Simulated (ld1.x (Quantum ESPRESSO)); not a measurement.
## cerium: ultrasoft pseudisation with PBEsol, scalar-relativistic reference atom.

```
Element                 : cerium (Ce)
Generator               : ld1.x (Quantum ESPRESSO) 7.5
Type                    : ultrasoft
Functional              : PBEsol
Relativity              : scalar-relativistic
Frozen core             : [Kr] 4d10
Valence charge          : 12
Reference configuration : 4f1 5s2 5p6 5d1 6s2 6p0
Partial waves           : 5s (bound): rcut 2.60, rcutus 2.80 bohr; 6s (bound): rcut 2.60, rcutus 2.80 bohr; 5p (bound): rcut 2.40, rcutus 2.55 bohr; 6p (bound, empty): rcut 2.40, rcutus 2.55 bohr; 5d (bound): rcut 2.45, rcutus 2.90 bohr; 5d channel at 0.55 Ry: rcut 2.45, rcutus 2.90 bohr; 4f (bound): rcut 1.60, rcutus 1.85 bohr; 4f channel at 1.15 Ry: rcut 1.60, rcutus 1.85 bohr
Local potential         : all-electron potential smoothed inside 2.25 bohr (lloc = -1)
Core correction         : Bessel-smoothed model core inside 1.40 bohr
Augmentation charge     : PSQ, inside the norm-conserving radii
```

All-electron outer shells of the reference configuration (PBEsol, scalar-relativistic, ld1.x):

```
shell  level (eV)  outermost node (bohr)  outermost maximum (bohr)
   4p     -210.81                   0.33                      0.62
   4d     -110.40                   0.31                      0.66
   5s      -40.61                   0.75                      1.37
   5p      -23.22                   0.81                      1.55
   4f       -5.42                      –                      0.71
   6s       -3.77                   1.82                      3.72
   5d       -3.07                   0.92                      2.18
   6p       -1.33                   2.15                      4.84
```

What the tests gave:

- Cutoffs needed: 35 Ry and 45 Ry (the cutoffs (Ry, on a coarse ladder) from which the occupation-weighted sum of valence levels, in a spherical-Bessel basis at the reference potential, stays within 10 and 1 mRy of its value at 400 Ry)
- Ghost test: no extra level below or beside the all-electron valence levels (s, p, d, f tested) (spherical-Bessel basis up to 400 Ry, 20 bohr box)
- Configuration tests: test run stopped at test 1 of 7 (negative rho)
- Lowest eigenvalue of the overlap operator: 0.01 (p channel)
- Density cutoff estimated by the generator: 229 Ry

Generation and tests took about 2 s on one core of a shared server CPU.
